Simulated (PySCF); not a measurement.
Compound: SnClH3.
SMILES: `[Cl][SnH3]`

The closed-shell ground state was solved at several levels (PySCF, density fitting, gas phase). Isolated species at its PBE0-D3(BJ)/def2-SVP geometry, gas phase. Atoms past krypton carry effective core potentials; spin–orbit coupling is left out.

| level | basis functions | HOMO (eV) | LUMO (eV) | gap (eV) | dipole (D) |
| --- | --- | --- | --- | --- | --- |
| B3LYP/pcSseg-1 (def2-TZVP on Sn) | 89 | -8.36 | -1.27 | 7.09 | 2.65 |
| wB97X-D/def2-SVPD | 83 | -10.53 | 0.52 | 11.05 | 2.74 |

(1) Estimate the row for PBE0/pcSseg-1 (def2-TZVP on Sn), a basis of 89 functions; the other rows only guide the guess.

(2) Over all these levels, which gives the widest orbital gap and which the narrowest?

(3) How far do the dipole and the HOMO energy spread over the levels?

Answers

(1) HOMO -8.64 eV, LUMO -1.01 eV, gap 7.63 eV, dipole 2.72 D.

(2) wB97X-D/def2-SVPD (range-separated hybrid) has the widest, 11.05 eV, and B3LYP/pcSseg-1 (def2-TZVP on Sn) (global hybrid, 20 % exact exchange) the narrowest, 7.09 eV. Functional and basis both differ between the two, so the spread mixes both effects.

(3) The dipole runs from 2.65 to 2.74 D (mean 2.71 D) and the HOMO from -10.53 to -8.36 eV.

Wall-clock times with 5 atoms in the input: B3LYP/pcSseg-1 Sn:def2-TZVP NMR shielding, 3 s; PBE0/pcSseg-1 Sn:def2-TZVP NMR shielding, 4.8 s; TDDFT wB97X-D/def2-SVPD, 8.5 s. They ran on one thread of Arm Neoverse V1. The times give a sense of scale, and aren't a controlled comparison. The hosts were shared with other jobs.
